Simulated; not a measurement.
A set of 12 reactions (redistribution), with CCSD(T)/CBS values in kJ/mol:

```json
{"reaction": "`CNBB(O)S` + `CC[SiH2][SiH3]` → `CCBNC` + `OB(S)[SiH2][SiH3]`", "ΔE": "-11.6"}
{"reaction": "`OB(O)O[SiH3]` + `FC(F)(F)C1=CC(C(F)(F)F)=[O+][Al-]([F])([F])[O]1` → `O[B-]1(O)OC(C(F)(F)F)=CC(C(F)(F)F)=[O+]1` + `[F][Al]([F])[O][SiH3]`", "ΔE": "147.1"}
{"reaction": "`N[SiH2]C[SeH]` + `[SH][AlH][Br]` → `S[SiH2]C[SeH]` + `[NH2][AlH][Br]`", "ΔE": "15.0"}
{"reaction": "`[CH3][In]([F])[O][SiH3]` + `O[Si](O)(O)O[SiH2]F` → `[CH3][In]([F])[O][Si](O)(O)O` + `F[SiH2]O[SiH3]`", "ΔE": "-35.9"}
{"reaction": "`OB(Cl)C[SiH3]` + `[CH3][Al]([F])[CH2]O` → `[CH3][Al]([SiH3])[CH2]O` + `OB(Cl)CF`", "ΔE": "315.6"}
{"reaction": "`N[SiH2]C[SeH]` + `N/C=C/[SiH3]` → `[SiH3]C[SeH]` + `NC(N)=C[SiH3]`", "ΔE": "83.6"}
{"reaction": "`[CH3][In]([CH3])[F]` + `N#C[SiH](F)F` → `[CH3][In]([F])[C]#N` + `C[SiH](F)F`", "ΔE": "-32.2"}
{"reaction": "`FCC([SiH3])Cl` + `F[SiH](F)[O][GeH3]` → `F[SiH](F)O[SiH3]` + `FC[CH](Cl)[GeH3]`", "ΔE": "-57.5"}
{"reaction": "`[OH][Al]([SiH3])[Cl]` + `OC(F)[TeH]` → `[OH][Al]([OH])[Cl]` + `FC([SiH3])[TeH]`", "ΔE": "-160.2"}
{"reaction": "`C[O][GeH]([F])[AlH2]` + `OB([SiH3])Cl` → `[F][GeH]([AlH2])[SiH3]` + `COB(O)Cl`", "ΔE": "-114.8"}
{"reaction": "`CNBOCF` + `FC([SiH3])Cl` → `CNBCl` + `FCOC(F)[SiH3]`", "ΔE": "7.7"}
{"reaction": "`[OH][Ga]([F])[Br]` + `Br[SiH]1BC1` → `[F][Ga]([Br])[Br]` + `O[SiH]1BC1`", "ΔE": "-45.8"}
```

Computed with an electronic-structure code on PBE0-D4/def2-TZVP structures; ΔE is electronic, products minus reactants. CCSD(T)/CBS adds triple-zeta CCSD(T) − MP2 to the extrapolated MP2 energy (def2 sets, frozen cores). This one scheme is used for every species. Functionals use def2-TZVPP. B3LYP here is the variant with VWN-RPA as its local correlation; programs differ in this. def2 core potentials past Kr. For Br, Ga, Ge, In, Se, Te outer-core shells are correlated without core-valence functions, which leaves a few kJ/mol of doubt a bond. Scalar relativity is left out up to krypton. One conformer a species, not always the lowest. Close contacts that the SMILES don't draw, and that count in the energies: O···In 2.38 Å in `[CH3][In]([F])[O][Si](O)(O)O`.

Q: Give the mean, mean absolute and largest difference (level minus CCSD(T)/CBS, kJ/mol) for: PBE0-D4, B3LYP-D4, ωB97X-V, ωB97M-V, PBE, B3LYP, HF/def2-TZVPP, MP2/def2-TZVPP, CCSD/def2-TZVPP, CCSD(T)/def2-TZVPP, HF/def2-QZVPP, MP2/def2-QZVPP, MP2/CBS(def2), CCSD/CBS(def2). (Best estimate.)

A: Computed: 
| level | mean | mean absolute | largest |
| --- | --- | --- | --- |
| PBE0-D4 | -0.7 | 7.7 | 26.3 |
| B3LYP-D4 | 1.2 | 5.2 | 11.7 |
| ωB97X-V | -0.5 | 5.7 | 15.4 |
| ωB97M-V | -0.7 | 3.0 | 6.9 |
| PBE | 0.4 | 10.0 | 36.1 |
| B3LYP | 1.2 | 6.2 | 16.1 |
| HF/def2-TZVPP | 0.8 | 9.8 | 28.2 |
| MP2/def2-TZVPP | 0.6 | 4.2 | 17.4 |
| CCSD/def2-TZVPP | -0.3 | 2.8 | 5.5 |
| CCSD(T)/def2-TZVPP | -0.2 | 2.9 | 6.6 |
| HF/def2-QZVPP | 1.2 | 9.4 | 29.9 |
| MP2/def2-QZVPP | 0.8 | 4.6 | 20.9 |
| MP2/CBS(def2) | 0.8 | 5.0 | 22.2 |
| CCSD/CBS(def2) | 0.0 | 1.6 | 5.0 |

The largest T1 diagnostic in the set is 0.015, for `O[B-]1(O)OC(C(F)(F)F)=CC(C(F)(F)F)=[O+]1` (customary mark 0.02).

CCSD(T)/CBS is a level of theory with its own doubt, and the functionals carry their triple-zeta basis error, so these figures describe this set and don't rank the functionals.

Wall times of runs on species here (4 to 19 atoms): PBE0-D4/def2-TZVPP single point (47 runs), 1.8 to 20 s each on 2 to 11 threads, plus one NVIDIA H100 GPU for 4 of the runs; wB97X-V/def2-TZVPP single point (47 runs), 2.5 to 32 s each on 2 to 11 threads, plus one NVIDIA H100 GPU for 4 of the runs; wB97M-V/def2-TZVPP single point (47 runs), 3.2 to 29 s each on 2 to 11 threads, plus one NVIDIA H100 GPU for 4 of the runs; MP2/def2-QZVPP single point (43 runs), 5.5 to 49 s each on 2 to 11 threads, plus one NVIDIA H100 GPU for 6 of the runs; PBE0-D4/def2-TZVP relaxation (47 runs), 12 s to 4.5 min each on 2 to 11 threads, plus one NVIDIA H100 GPU for 7 of the runs; PBE0-D4/def2-TZVP vibrational analysis (31 runs), 40 s to 4.9 min each on 2 to 4 threads, plus one NVIDIA H100 GPU for 2 of the runs. They ran on various AMD EPYC, Arm Neoverse and Intel Xeon processors (where recorded). Some hosts and some GPUs were shared, so the times are rough. The program was a development build.
